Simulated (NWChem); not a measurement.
|  | SMILES | formula | geometry optimised at |
|---|---|---|---|
| A | B(O)(O)N | BNH4O2 | PBE0/def2-SVP |
| B | [NH2][Sc]([OH])[OH] | ScNH4O2 | PBE0/def2-SVP |
| C | [NH2][Al]([OH])[OH] | AlNH4O2 | PBE0/def2-SVP |
| D | [F][Ti]([F])([F])[F] | TiF4 | PBE0/def2-SVP |

Question: Rank by lowest singlet excitation energy, lowest first, as NWChem gives it at CAM-B3LYP/def2-SVPD, TDA. Flexible species stand in one conformer each, which need not be the lowest.

Answer: B (4.25 eV), C (5.79 eV), A (6.43 eV), D (7.52 eV)
